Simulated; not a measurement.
Start from `CC[CH2][Zn][CH3]` and change one atom or group to get `CCC[SiH2]S`.

PBE0-D4/def2-TZVP geometries, multiplicity 1. Each molecule was computed in one conformer, which needn't be the lowest.

Scalar relativity is left out up to krypton.

```csv
property,`CC[CH2][Zn][CH3]`
HOMO energy (ωB97M-V/def2-TZVPP) / eV,-8.93
size of the dipole moment (PBE/def2-TZVPP) / D,0.24
LUMO energy (PBE0/def2-TZVPP) / eV,0.03
LUMO energy (PBE/def2-TZVPP) / eV,-0.71
HOMO–LUMO gap (ωB97M-V/def2-TZVPP) / eV,10.23
HOMO energy (B3LYP/def2-TZVPP) / eV,-6.55
```

Give the same properties after the change, and the shifts. (An estimate is asked.)

Computed: 
```
                                      property  `CCC[SiH2]S`  shift
         HOMO energy (ωB97M-V/def2-TZVPP) / eV         -9.47  -0.54
size of the dipole moment (PBE/def2-TZVPP) / D          1.74   1.50
            LUMO energy (PBE0/def2-TZVPP) / eV          0.39   0.36
             LUMO energy (PBE/def2-TZVPP) / eV         -0.49   0.22
       HOMO–LUMO gap (ωB97M-V/def2-TZVPP) / eV         11.53   1.30
           HOMO energy (B3LYP/def2-TZVPP) / eV         -7.03  -0.48
```

With PBE0 the HOMO falls by 0.53 eV and the LUMO rises by 0.36 eV, so the gap widens by about 0.89 eV. PBE moves the HOMO by -0.42 eV and ωB97M-V by -0.54 eV. Dipoles are sizes alone; their direction can turn.

Positive LUMOs are unbound, so they and the gaps depend on the basis.

B3LYP here is the variant with VWN-RPA as its local correlation; programs differ in this.

Wall-clock times of runs on species here (15 atoms): PBE0-D4/def2-TZVPP single point (2 runs), 2 to 4.7 s each; B97M-V/def2-TZVPP single point, 5.5 s; wB97M-V/def2-TZVPP single point (2 runs), 3.5 to 13 s each; PBE0-D4/def2-TZVP relaxation (2 runs), 12 to 25 s each; PBE0-D4/def2-TZVP vibrational analysis, 2.1 min. They ran on one NVIDIA H100 GPU, with 2 threads of AMD EPYC 7R13. The hosts and some GPUs were shared, and the program was a development build.
